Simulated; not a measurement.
Neutral dubnium, configuration [Rn] 5f14 6d3 7s2.

Method: Dirac Kohn-Sham, PBE, spin-unpolarised, spherical densities, point nucleus; open shells are shared between the two j in proportion to 2j + 1; computed with a radial shooting solver on a logarithmic mesh with Libxc functionals.

Energy parts (hartree):
| part | energy |
|---|---|
| total | -39792.9931 |
| kinetic | 53907.1988 |
| electron-nucleus | -107564.7511 |
| Hartree | 14483.0652 |
| exchange-correlation | -618.5060 |

Orbitals (lengths in bohr, moments of r in powers of bohr; <r^-3> diverges for s and p1/2):
orbital,occ.,eigenvalue (hartree),<r^-3>,small-component weight
1s1/2,2,-5946.581,-,1.76e-01
2s1/2,2,-1171.608,-,4.28e-02
2p1/2,2,-1133.078,-,4.29e-02
2p3/2,4,-854.0203,57760,3.38e-02
3s1/2,2,-307.6881,-,1.49e-02
3p1/2,2,-290.4497,-,1.49e-02
3p3/2,4,-223.9497,15210,1.22e-02
3d3/2,4,-198.6847,2742,1.21e-02
3d5/2,6,-186.4917,1928,1.15e-02
4s1/2,2,-84.34630,-,5.69e-03
4p1/2,2,-76.34541,-,5.57e-03
4p3/2,4,-57.90126,4314,4.54e-03
4d3/2,4,-45.86292,750.9,4.32e-03
4d5/2,6,-42.70728,510.8,4.09e-03
4f5/2,6,-26.85356,135.5,3.74e-03
4f7/2,8,-25.95245,124.3,3.65e-03
5s1/2,2,-20.20747,-,2.05e-03
5p1/2,2,-16.82840,-,1.93e-03
5p3/2,4,-11.84512,1157,1.53e-03
5d3/2,4,-7.04803,176.3,1.29e-03
5d5/2,6,-6.32488,117.2,1.21e-03
6s1/2,2,-3.07504,-,5.25e-04
6p1/2,2,-2.01105,-,4.32e-04
6p3/2,4,-1.17681,176.8,2.87e-04
5f5/2,6,-0.91284,19.28,7.45e-04
5f7/2,8,-0.79053,17.15,7.09e-04
7s1/2,2,-0.23657,-,6.07e-05
6d3/2,1.2,-0.13372,10.90,1.09e-04
6d5/2,1.8,-0.09261,6.207,8.81e-05

The highest occupied level is 6d5/2 at -2.520 eV. Summed over all electrons, <r^2> = 87.87 bohr^2, which gives a Langevin (diamagnetic) susceptibility term of -69.6 x 10^-6 cm^3/mol.

Timing: the calculation behind this needed 0.32 s of wall time on one thread (processor not recorded).
